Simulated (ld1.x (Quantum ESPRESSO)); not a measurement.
# Cutoff test, molybdenum, RRKJ

ld1.x (Quantum ESPRESSO) 7.5 input, shortened:

```
&input
   title='Mo', zed=42., rel=1, dft='PBE', iswitch=3,
   config='[Kr] 4d4 5s2 5p0'
 /
 &inputp
   pseudotype=2, tm=.false., rho0=0.005, lloc=0,
   nlcc=.true., new_core_ps=.true., rcore=2.20
 /
3
5P  2  1   0.00   0.00  3.65  3.65  0.0
4D  3  2   4.00   0.00  2.50  2.50  0.0
5S  1  0   2.00   0.00  2.35  2.35  0.0
 &test
   configts(1)='4d4 5s2 5p0'
 /
```

The pseudo-atom Hamiltonian at the reference potential is diagonalised in spherical Bessel functions j_l(qr) that vanish at 20 bohr, with q² up to the cutoff. All-electron valence levels (Ry): 5p -0.1054, 4d -0.4154, 5s -0.3585.

Q: How do the lowest levels (Ry) of each channel move with the cutoff, and are there ghosts?

A:

| cutoff (Ry) | p #1 | d #1 | s #1 | s #2 | f #1 | f #2 | Σ f·Δε (mRy) |
| --- | --- | --- | --- | --- | --- | --- | --- |
| 8 | -0.1050 | 0.0055 | -0.3528 | 0.0033 | 0.1065 | 0.2239 | 1695.3 |
| 10 | -0.1053 | -0.0623 | -0.3552 | 0.0030 | 0.1065 | 0.2239 | 1419.1 |
| 15 | -0.1054 | -0.2925 | -0.3577 | 0.0027 | 0.1065 | 0.2239 | 493.5 |
| 18 | -0.1054 | -0.3857 | -0.3578 | 0.0027 | 0.1065 | 0.2239 | 120.4 |
| 21 | -0.1054 | -0.4073 | -0.3580 | 0.0027 | 0.1065 | 0.2239 | 33.8 |
| 25 | -0.1054 | -0.4139 | -0.3582 | 0.0027 | 0.1065 | 0.2239 | 6.6 |
| 35 | -0.1054 | -0.4154 | -0.3584 | 0.0026 | 0.1065 | 0.2239 | 0.4 |
| 40 | -0.1054 | -0.4154 | -0.3585 | 0.0026 | 0.1065 | 0.2239 | 0.2 |
| 400 | -0.1054 | -0.4154 | -0.3585 | 0.0026 | 0.1065 | 0.2239 | 0.0 |

Result: no extra level below or beside the all-electron valence levels (p, d, s, f tested); 10 mRy is reached at 25 Ry and 1 mRy at 30 Ry.

Its largest configuration-test error is -732 meV.

Timing: the calculation behind this took 2.2 s (wall time) on one thread (processor not recorded).
